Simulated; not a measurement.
All-electron atom: At3+ in [Xe] 4f12 5d10 6s2 6p4 (not the ground configuration). All-electron calculation, scalar-relativistic Kohn-Sham, SCAN, spin-polarised, spherical densities, finite nucleus; open shells are filled with parallel spins first (spin-orbit coupling, left out, can overturn this in heavy ions); meta-GGA in the generalised Kohn-Sham scheme; Fermi nuclear charge, rms radius 5.5391 fm. Program: a radial shooting solver on a logarithmic mesh with Libxc functionals.

Local quantities along the radius. ELF = 1/(1 + alpha^2) is the electron localisation function; alpha = (tau - tau_W)/tau_unif compares the Pauli kinetic energy density with that of the uniform gas (summed over spins). tau is taken from the large components.

```
   r/bohr * ELF (the largest magnitude, 0.999, reaches the edge; | marks zero)
 0.001439 |                                                      *
 0.001935 |                                                      *
 0.002602 |                                                      *
 0.003498 |                                                      *
 0.004703 |                                                      *
 0.006323 |                                                     *
 0.008502 |                                                    *
  0.01143 |                                              *
  0.01537 |                              *
  0.02066 |                  *
  0.02778 |                       *
  0.03735 |                                    *
  0.05021 |                                       *
  0.06751 |                          *
  0.09076 |                   *
    0.122 |                                   *
   0.1641 |                                   *
   0.2206 |               *
   0.2966 |                               *
   0.3987 |                                     *
   0.5361 |                  *
   0.7207 |                          *
    0.969 |                                   *
    1.303 |                     *
    1.752 |                          *
    2.355 |                                      *
    3.166 |                         *
    4.257 |  *
    5.723 *
```

On this mesh the ELF has minima near r = 0.021, 0.079, 0.22, 0.62, 1.5 bohr, which separate the shells, and maxima near 0.043 (0.74), 0.14 (0.71), 0.35 (0.71), 0.84 (0.66), 2.4 (0.71).

The calculation behind this took 0.45 s of wall time on one thread (processor not recorded).
